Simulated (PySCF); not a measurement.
# Assigning NMR signals

Atoms are numbered as in `[CH3:1][c:2]1[cH:3][cH:4][cH:5][c:6]([CH:7]2[CH2:8][CH2:9]2)[p:10]1`; H(Xn) means a hydrogen on atom n. Ha(C8), Ha(C9) are cis to C6 on the ring; Hb(C8), Hb(C9) are trans to C6 on the ring.

No solvent model, a single conformation, rapidly exchanging positions averaged, relativity neglected. Geometry from GFN2-xTB; shieldings: GIAO PBE0/pcSseg-1; PySCF 2.14.

δ = σ(ref) − σ, references computed at the same level: ¹³C and ¹H against TMS.

**Question.** Assign these signals to the numbered atoms. ¹³C{¹H} NMR (computed): δ 192.2 (C), 180.3 (C), 136.7 (CH), 134.8 (CH), 134.3 (CH), 28.1 (CH3), 25.5 (CH), 22.9 (CH2).

**Answer.** 
192.2 → C6, substituted aromatic carbon
180.3 → C2, substituted aromatic carbon
136.7 → C3, aromatic CH: the aromatic region
134.8 → C5, aromatic CH
134.3 → C4, aromatic CH
28.1 → C1, methyl carbon on an aromatic ring: aliphatic region, no heteroatom directly attached
25.5 → C7, three-membered-ring carbon: carbons of three-membered rings are unusually shielded
22.9 → C8/C9, three-membered-ring carbon

C3 and C5; C5 and C4 lie closer than the usual error of such a calculation, so a measured spectrum could show them in the other order.

**Question.** Assign these signals to the numbered atoms. ¹H NMR (400 MHz, computed): δ 7.83 (m, 1H), 7.80 (m, 1H), 7.62 (m, 1H), 2.84 (m, 3H), 1.93 (m, 1H), 1.38 (m, 2H), 1.01 (m, 2H).

**Answer.** 
| δ (ppm) | atoms | environment | reason |
| --- | --- | --- | --- |
| 7.83 | H(C3) | hydrogen on an aromatic CH | the ring current deshields protons in the ring plane |
| 7.80 | H(C5) | hydrogen on an aromatic CH | – |
| 7.62 | H(C4) | hydrogen on an aromatic CH | – |
| 2.84 | H(C1) | hydrogen on a methyl carbon on an aromatic ring | benzylic-type position, deshielded by the ring |
| 1.93 | H(C7) | hydrogen on a three-membered-ring carbon | – |
| 1.38 | Hb(C8)/Hb(C9) | hydrogen on a three-membered-ring carbon | cyclopropane-type protons are shielded by the ring |
| 1.01 | Ha(C8)/Ha(C9) | hydrogen on a three-membered-ring carbon | – |

H(C3) and H(C5) lie closer than the usual error of such a calculation, so a measured spectrum could show them in the other order.

Splittings by ³¹P in the carbon and heteronuclear signals aren't shown, as no couplings were computed. Shifts are as computed. Against solution values, carbons near 30 ppm lie about +3 ppm off and those near 130 ppm about +5 ppm. Of 1211 compounds with measured shifts, 218 miss one by over three times the rms of a fit or turn the order of signals round; such compounds aren't used in these exercises. Multiplicities follow the n + 1 count of equivalent neighbours, as no J values were calculated; m marks all less simple cases, F and P coupling included.

The PBE0/pcSseg-1 NMR shielding run behind this (21 atoms in its input) took 2 min on one thread (processor not recorded).
